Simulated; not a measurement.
Consider the formal hydrolysis of a C–Sn bond: `[F][SnH2][C](F)(F)F` + H₂O → `OC(F)(F)F` + `[F][SnH3]`.

Program: an electronic-structure code. Geometries: PBE0-D4/def2-TZVP. ΔE: electronic, gas phase. CCSD(T)/CBS is the MP2 limit (def2-TZVPP, def2-QZVPP) plus CCSD(T) − MP2 in def2-TZVPP, frozen cores. This one scheme is used for every species. Functionals use def2-TZVPP. B3LYP here is the variant with VWN-RPA as its local correlation; programs differ in this. HSE06 is defined as in plane-wave codes. def2 core potentials past Kr. For Sn outer-core shells are correlated without core-valence functions, which leaves a few kJ/mol of doubt a bond. Each species was taken in one conformer, which may not be the lowest.

Question: Is it downhill or uphill in electronic energy at CCSD(T)/CBS, and by how much? (Best estimate.)

Answer: Computed: Downhill: ΔE = -19.6 kJ/mol.

Question: What do these levels give: PBE-QIDH, B3LYP, HSE06, CAM-B3LYP, LC-ωPBE, CCSD/def2-SVP? (An estimate is asked.)

Answer: Computed: PBE-QIDH -39.7, B3LYP -28.0, HSE06 -35.1, CAM-B3LYP -36.7, LC-ωPBE -36.9, CCSD/def2-SVP -69.4 kJ/mol.

Question: What do rigid-rotor, harmonic-oscillator terms from PBE0-D4/def2-TZVP frequencies (298.15 K, 1 bar) make of the CCSD(T)/CBS value? (Best estimate.)

Answer: Computed: ΔZPE = +1.3 kJ/mol, ΔH = -24.2 kJ/mol, ΔS = -14 J/(mol·K), ΔG = -20.0 kJ/mol. Modes under 50 cm⁻¹ make the entropy rough.

Largest T1 diagnostic among the species: 0.014.

Leaving LDA and LC-ωPBE aside and taking each functional with its dispersion term where it has one, the values, not all of them listed here, spread over 33.7 kJ/mol, from B97M-V to BLYP-D4. LDA lies −18.1 kJ/mol from PBE without D4. In def2-TZVPP, CCSD(T) changes the Hartree–Fock value by +31.5 kJ/mol (the triples alone add +3.9 kJ/mol) and MP2 changes it by +35.6 kJ/mol. The D4 term adds +5.2 kJ/mol with B3LYP and +3.0 kJ/mol with PBE0; it sums over pairs of atoms, weighted by their polarisabilities, and B3LYP, whose exchange is more repulsive, gets the larger term.

Wall times of runs on species here (3 to 8 atoms): PBE0-D4/def2-TZVPP single point (4 runs), 0.2 to 3.8 s each on 2 threads; BLYP-D4/def2-TZVPP single point (4 runs), 0.2 s to 2.4 min each on 2 threads; MP2/def2-QZVPP single point (3 runs), 3.6 to 11 s each on 2 threads, plus one NVIDIA H100 GPU for one of the runs; PBE0-D4/def2-TZVP vibrational analysis (4 runs), 0.8 to 60 s each on 2 threads, plus one NVIDIA H100 GPU for one of the runs. The processor was AMD EPYC 7R13 (where recorded). Some hosts and some GPUs were shared with other jobs. The program was a development build.
